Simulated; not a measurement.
CuI, charge -1, doublet, geometry from GFN2-xTB (such geometries of metal compounds can be far from the true shape) (the multiplicity is a formal guess) (core potentials on I) (a gas-phase anion, which may not be bound at this level), with bond 2-1 at 3.0 times its length.

The input:
Input:
```yaml
crystal:
  periodic: [false, false, false]
  atoms:
    - {symbol: Cu, position_ang: [-0.00000000, -0.00000000, -1.64845868]}
    - {symbol: I, position_ang: [0.00000000, 0.00000000, 6.00287785]}
basis:
  gaussian:
    orbitals: def2-SVP
hamiltonian:
  xc: pbe0
total_charge: -1
magnetization: {spin_polarized: true, initial_magnetization: 1}
scf: {lower_state_search: off}
```

### Question
What does this run give for the total energy, number of basis functions, <S^2>?

### Answer

| Quantity | Result |
|---|---|
| total energy | -1937.7820 Eh |
| number of basis functions | 57 |
| <S^2> | 0.751 |

A gas-phase anion may not be bound at this level; its values then depend on the basis.
